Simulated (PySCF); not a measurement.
HCl$_{2}$FSi (SMILES F[SiH](Cl)Cl), singlet, at a GFN2-xTB geometry; PBE/cc-pVDZ, IEF-PCM(toluene) run with PySCF.

Input for PySCF:
```python
from pyscf import gto, scf, dft, solvent

mol = gto.Mole()
mol.atom = '''
    Si    0.004010    0.406522    0.356339
    F    -0.113682    1.653314   -0.650913
    Cl   -1.624267   -0.708086    0.078774
    Cl    1.677728   -0.561506   -0.125606
    H     0.058174    1.011940    1.665624
'''
mol.basis = 'cc-pvdz'
mol.charge = 0
mol.spin = 0
mol.verbose = 4
mol.build()

mf = dft.RKS(mol)
mf.xc = 'pbe'
mf = mf.PCM()
mf.with_solvent.method = 'IEF-PCM'
mf.with_solvent.eps = 2.3741
mf.with_solvent.vdw_scale = 1.4
mf.kernel()
```

Output, abridged:

```
PySCF version 2.14.0

[INPUT] verbose = 4
[INPUT] num. atoms = 5
[INPUT] num. electrons = 58
[INPUT] charge = 0
[INPUT] spin (= nelec alpha-beta = 2S) = 0
[INPUT] symmetry False subgroup None
[INPUT] Mole.unit = angstrom
[INPUT] Symbol           X                Y                Z      unit          X                Y                Z       unit  Magmom
[...]
nuclear repulsion = 283.330350556992
number of shells = 23
number of NR pGTOs = 156
number of NR cGTOs = 73
basis = cc-pvdz
ecp = {}

******** <class 'pyscf.solvent._attach_solvent.PCMRKS'> ********
method = PCMRKS
initial guess = minao
damping factor = 0
level_shift factor = 0
DIIS = <class 'pyscf.scf.diis.CDIIS'>
diis_start_cycle = 1
diis_space = 8
diis_damp = 0
SCF conv_tol = 1e-09
SCF conv_tol_grad = None
SCF max_cycles = 50
direct_scf = True
direct_scf_tol = 1e-13
XC library pyscf.dft.libxc version 7.1.2
    S. Lehtola, C. Steigemann, M. J. T. Oliveira, and M. A. L. Marques,  SoftwareX 7, 1–5 (2018)
XC functionals = pbe
    J. P. Perdew, K. Burke, and M. Ernzerhof,  Phys. Rev. Lett. 77, 3865 (1996)
    J. P. Perdew, K. Burke, and M. Ernzerhof,  Phys. Rev. Lett. 78, 1396 (1997)
    J. P. Perdew, K. Burke, and M. Ernzerhof,  Phys. Rev. Lett. 77, 3865 (1996)
    J. P. Perdew, K. Burke, and M. Ernzerhof,  Phys. Rev. Lett. 78, 1396 (1997)
radial grids:
    Treutler-Ahlrichs [JCP 102, 346 (1995); DOI:10.1063/1.469408] (M4) radial grids

becke partition: Becke, JCP 88, 2547 (1988); DOI:10.1063/1.454033
pruning grids: <function nwchem_prune>
grids dens level: 3
symmetrized grids: False
atomic radii adjust function: <function treutler_atomic_radii_adjust>
small_rho_cutoff = 0
******** <class 'pyscf.solvent.pcm.PCM'> (In testing) ********

WARN: PCM is an experimental feature. It is still in testing.
Features and APIs may be changed in the future.

lebedev_order = 29 (302 grids per sphere)
eps = 2.3741
frozen = False
Set gradient conv threshold to 3.16228e-05
Initial guess from minao.
tot grids = 81016
PCM E_diel = -4.87076656742161e-05
Solvent Energy = -4.87076656742161e-05
init E= -1310.28541288191
[...]
PCM E_diel = -0.00135290133367292
Solvent Energy = -0.00135290133367292
cycle= 1 E= -1309.79131689656  delta_E= 0.494  |g|= 0.626  |ddm|= 1.96
[...]
PCM E_diel = -0.00115677007403051
Solvent Energy = -0.00115677007403051
cycle= 2 E= -1309.54790783509  delta_E= 0.243  |g|= 1.35  |ddm|= 1.38
[...]
PCM E_diel = -0.00060211449040344
Solvent Energy = -0.00060211449040344
cycle= 3 E= -1309.86351492099  delta_E= -0.316  |g|= 0.126  |ddm|= 0.978
[...]
PCM E_diel = -0.000480570528930086
Solvent Energy = -0.000480570528930086
cycle= 4 E= -1309.86702478501  delta_E= -0.00351  |g|= 0.0441  |ddm|= 0.154
[...]
PCM E_diel = -0.000435915260582569
Solvent Energy = -0.000435915260582569
cycle= 5 E= -1309.86750005284  delta_E= -0.000475  |g|= 0.0132  |ddm|= 0.0494
[...]
PCM E_diel = -0.000445729827575674
Solvent Energy = -0.000445729827575674
cycle= 6 E= -1309.86755266478  delta_E= -5.26e-05  |g|= 0.00221  |ddm|= 0.0124
[...]
PCM E_diel = -0.000450116364571778
Solvent Energy = -0.000450116364571778
cycle= 7 E= -1309.86755384586  delta_E= -1.18e-06  |g|= 0.000482  |ddm|= 0.0025
[...]
PCM E_diel = -0.000450269790883182
Solvent Energy = -0.000450269790883182
cycle= 8 E= -1309.86755389869  delta_E= -5.28e-08  |g|= 5.24e-05  |ddm|= 0.000465
[...]
PCM E_diel = -0.000450320045757722
Solvent Energy = -0.000450320045757722
cycle= 9 E= -1309.86755389937  delta_E= -6.76e-10  |g|= 9.45e-06  |ddm|= 4.72e-05
[...]
PCM E_diel = -0.000450330678197069
Solvent Energy = -0.000450330678197069
Extra cycle  E= -1309.86755389936  delta_E= 6.37e-12  |g|= 1.06e-05  |ddm|= 1.99e-05
converged SCF energy = -1309.86755389936
```
